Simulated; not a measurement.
Program: an electronic-structure code.

The input (input.yaml):

```yaml
crystal:
  periodic: [false, false, false]
  atoms:
    - { symbol: O, position_ang: [-1.514965, 0.089897, -0.348942] }
    - { symbol: B, position_ang: [-0.24027, -0.346005, -0.428237] }
    - { symbol: As, position_ang: [0.962274, -0.231044, 1.225657] }
    - { symbol: H, position_ang: [-2.032739, -0.071842, -1.149214] }
    - { symbol: H, position_ang: [0.170806, -0.890559, -1.430922] }
    - { symbol: H, position_ang: [0.490629, 1.147104, 1.681543] }
    - { symbol: H, position_ang: [2.164275, 0.302458, 0.450106] }
basis:
  gaussian: { orbitals: def2-SVP }
hamiltonian:
  xc: b3lyp
neb:
  order_check: false
  images: 2
  f_tol: 0.05
  max_iterations: 8
  initial_path: idpp
  climbing: true
  final_atoms:
    - { symbol: O, position_ang: [-1.42784139, -0.08265664, -0.86556589] }
    - { symbol: B, position_ang: [-0.16885166, -0.49885667, -0.62546041] }
    - { symbol: As, position_ang: [0.84286563, -0.23762168, 1.15187609] }
    - { symbol: H, position_ang: [-1.82516893, 0.44467766, -0.1596713] }
    - { symbol: H, position_ang: [0.35680226, -1.14566201, -1.500429] }
    - { symbol: H, position_ang: [0.1822062, 1.09466518, 1.5236407] }
    - { symbol: H, position_ang: [2.03999789, 0.42546317, 0.4756008] }
  relax_end_points: true
```

Launched with:

```bash
$ dft run input.yaml --threads 1 --pin off --max-ram 2048MiB --backend cpu --events-out ev --progress --plain --runs-dir out
```

Problem. What happens when this is run?

Solution. The input was rejected before any iteration.

```
Error: invalid value for `basis.gaussian`: such a run doesn't read neb.relax_end_points; remove what it names
```

The B3LYP/def2-SVP path search behind this (7 atoms in its input) lasted 0.02 s of wall time on one thread of Intel Xeon Platinum 8488C (Sapphire Rapids). The host was shared, and the program was a development build.
